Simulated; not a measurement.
## Nudged elastic band run: ClF₃H₂Hf

input.yaml

```yaml
crystal:
  periodic: [false, false, false]
  atoms:
    - { symbol: Hf, position_ang: [-0.008303, -0.174895, -0.80705] }
    - { symbol: Cl, position_ang: [1.811508, -1.327847, 0.19777] }
    - { symbol: F, position_ang: [0.000194, -0.600668, -2.672672] }
    - { symbol: F, position_ang: [-1.709796, -0.752336, -0.129549] }
    - { symbol: F, position_ang: [0.173178, 1.733099, -0.688251] }
    - { symbol: H, position_ang: [0.176015, 0.339403, 2.100393] }
    - { symbol: H, position_ang: [-0.442795, 0.783344, 1.999259] }
basis:
  gaussian: { orbitals: def2-SVP }
hamiltonian:
  xc: blyp
  dispersion: d4
neb:
  order_check: false
  images: 7
  f_tol: 0.05
  max_iterations: 60
  initial_path: linear
  final_atoms:
    - { symbol: Hf, position_ang: [0.18080809, 0.37503385, -0.7265165] }
    - { symbol: Cl, position_ang: [2.29567551, 0.09244171, 0.31243793] }
    - { symbol: F, position_ang: [-0.60756352, -1.31043382, -1.19893625] }
    - { symbol: F, position_ang: [-1.01860718, 1.43922055, 0.33422347] }
    - { symbol: F, position_ang: [0.46093007, 1.32724353, -2.36320652] }
    - { symbol: H, position_ang: [-0.41403932, -1.25724794, 1.78534731] }
    - { symbol: H, position_ang: [-0.89720266, -0.66615788, 1.85655056] }
```

Command:

```bash
$ dft run input.yaml --threads 2 --pin off --max-ram 3072MiB --backend cpu --events-out ev --progress --plain --runs-dir out
```

Output, in part (warnings, iteration lines, the closing report on the highest movable image, with atoms numbered from 0):

```
NEB end point (image 0): max|allowed force component| = 2.752e-2 eV/Å (the criterion of neb.relax_end_points is 1.000e-2)
NEB end point (image 8): max|allowed force component| = 8.607e-3 eV/Å (the criterion of neb.relax_end_points is 1.000e-2)
NEB iter   1: max|band force component| = 1.710e1 eV/Å  barrier→ = 5.2446 eV  barrier← = 5.2437 eV  Δτ_max = 0.2000 Å  (242 SCF iters)
NEB iter   2: max|band force component| = 2.631e0 eV/Å  barrier→ = 0.5661 eV  barrier← = 0.5652 eV  Δτ_max = 0.2000 Å  (253 SCF iters)
NEB iter   3: max|band force component| = 1.308e0 eV/Å  barrier→ = 0.2426 eV  barrier← = 0.2416 eV  Δτ_max = 0.2000 Å  (244 SCF iters)
NEB iter   4: max|band force component| = 1.044e0 eV/Å  barrier→ = 0.2090 eV  barrier← = 0.2081 eV  Δτ_max = 0.1993 Å  (234 SCF iters)
NEB iter   5: max|band force component| = 3.457e-1 eV/Å  barrier→ = 0.0981 eV  barrier← = 0.0971 eV  CI = image 4  Δτ_max = 0.1992 Å  (216 SCF iters)
NEB iter   6: max|band force component| = 5.105e-1 eV/Å  barrier→ = 0.0777 eV  barrier← = 0.0768 eV  CI = image 4  Δτ_max = 0.1001 Å  (210 SCF iters)
NEB iter   7: max|band force component| = 2.735e-1 eV/Å  barrier→ = 0.0620 eV  barrier← = 0.0611 eV  CI = image 4  Δτ_max = 0.0872 Å  (214 SCF iters)
NEB iter   8: max|band force component| = 2.497e-2 eV/Å  barrier→ = 0.0573 eV  barrier← = 0.0564 eV  CI = image 4  Δτ_max = 0.0000 Å  (561 SCF iters)
Total energy: -22009.76650108 eV, -808.8440001592 hartree
Atom 0 at     0.236618     0.691807    -0.880179 Å, force     0.017357     0.005132    -0.009424 eV/Å
Atom 1 at     1.939909    -0.435320     0.325409 Å, force     0.006635     0.004733    -0.007083 eV/Å
Atom 2 at     0.293320     0.180451    -2.727704 Å, force    -0.001742    -0.001566     0.009749 eV/Å
Atom 3 at    -1.490818     0.257975    -0.171260 Å, force    -0.022528     0.006463    -0.005487 eV/Å
Atom 4 at     0.494135     2.588586    -0.762340 Å, force    -0.001278    -0.008250     0.004041 eV/Å
Atom 5 at    -0.356523    -1.689492     2.102887 Å, force     0.000754    -0.008374     0.015579 eV/Å
Atom 6 at    -1.116639    -1.593906     2.113088 Å, force     0.000802     0.001862    -0.007375 eV/Å
Dipole moment:    -0.013138    -0.003857     0.006425 e Å
```

The forces met the threshold. Another band between the same ends (7 images) ends at a top of the same energy, where a vibrational analysis finds 1 clearly imaginary mode.

Final band:

```json
{"image": "0", "path coordinate (Å)": "0.00", "energy (kcal/mol)": "0.0"}
{"image": "1", "path coordinate (Å)": "0.71", "energy (kcal/mol)": "0.4"}
{"image": "2", "path coordinate (Å)": "1.42", "energy (kcal/mol)": "0.9"}
{"image": "3", "path coordinate (Å)": "2.14", "energy (kcal/mol)": "1.2"}
{"image": "4", "path coordinate (Å)": "2.85", "energy (kcal/mol)": "1.3"}
{"image": "5", "path coordinate (Å)": "3.55", "energy (kcal/mol)": "1.2"}
{"image": "6", "path coordinate (Å)": "4.24", "energy (kcal/mol)": "0.9"}
{"image": "7", "path coordinate (Å)": "4.94", "energy (kcal/mol)": "0.4"}
{"image": "8", "path coordinate (Å)": "5.64", "energy (kcal/mol)": "0.0"}
```

The run took 2.1 min on 2 threads of Arm Neoverse V2, with other jobs on the host, peak memory 0.19 GiB.
